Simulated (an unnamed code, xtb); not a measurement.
One start, two levels: Al(Me)Cl (intended: SMILES [CH3][Al][Cl]), torsions set: Cl6-Al1-C2-H3 = 180 deg.

```xyz
6

Al     0.8561     1.0900     0.0201
C     -0.6747    -0.2244    -0.1311
H     -1.6034     0.2594    -0.4519
H     -0.8857    -0.7077     0.8274
H     -0.4534    -1.0145    -0.8534
Cl     2.7610     0.5972     0.5890
```
Charge 0, spin multiplicity 2.

With GFN2-xTB as run in xtb 6.7.1 the first stationary point (minimum) lies 0.06 kJ/mol below the start; the intended bonds are there; point group Cs.

Task: What does PBE0/def2-TZVP, unrestricted (unnamed code) give from the same start?

Result: The same connectivity: the first stationary point (minimum) lies 9.26 kJ/mol below the start; the intended bonds are there; point group Cs.
Distances (Å): Al1–C2 1.964, Al1–Cl6 2.123, C2–H3 1.091, C2–H4 1.095, C2–H5 1.095; angles (°): C2–Al1–Cl6 116.3, Al1–C2–H3 112.9, Al1–C2–H4 109.0, Al1–C2–H5 109.0, H3–C2–H4 109.0, H3–C2–H5 109.0, H4–C2–H5 107.8. GFN2-xTB: This xTB method has no spin polarisation; the multiplicity only sets the occupations.
PBE0: <S²> = 0.75. Bonds are judged by distance (1.2 times the sum of covalent radii, 1.32 for bridging hydrogen, 1.5 where pieces are held stiffly; atoms across a flat four-ring of two O, N, S or halogen bridges, and doubly bridged s-block atoms, are not joined).
